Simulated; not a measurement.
The numbers below are computed, except where a source is named.
Question: Neutral francium, [Rn] 7s1. Code: a radial shooting solver on a logarithmic mesh with Libxc functionals. Model: non-relativistic Kohn-Sham, PBE, spin-polarised, spherical densities, point nucleus. Every spin shell is full or empty, so the densities are truly spherical. Functionals are evaluated on that one density, not self-consistently. Rank these exchange functionals by their error against the exact value of the orbitals, and give that value: LDA, B88, PBEsol, RPBE, PW91, OPTX, SOGGA, B86b, APBE, MS2, Tao-Mo, MVS.

Answer: Exact: -394.333 hartree. From best to worst, with 100 (|E| - |E exact|)/|E exact| (equal figures are ties): PW91 0.00, B88 +0.02, MVS +0.03, B86b -0.05, APBE +0.19, RPBE -0.27, MS2 -0.71, Tao-Mo -0.87, PBEsol -1.78, SOGGA -1.79, OPTX +1.94, LDA -3.70.

Timing: the run behind this took 0.45 s (wall time) on one thread of Intel Xeon Platinum 8259CL. The host was shared, so the time is rough.
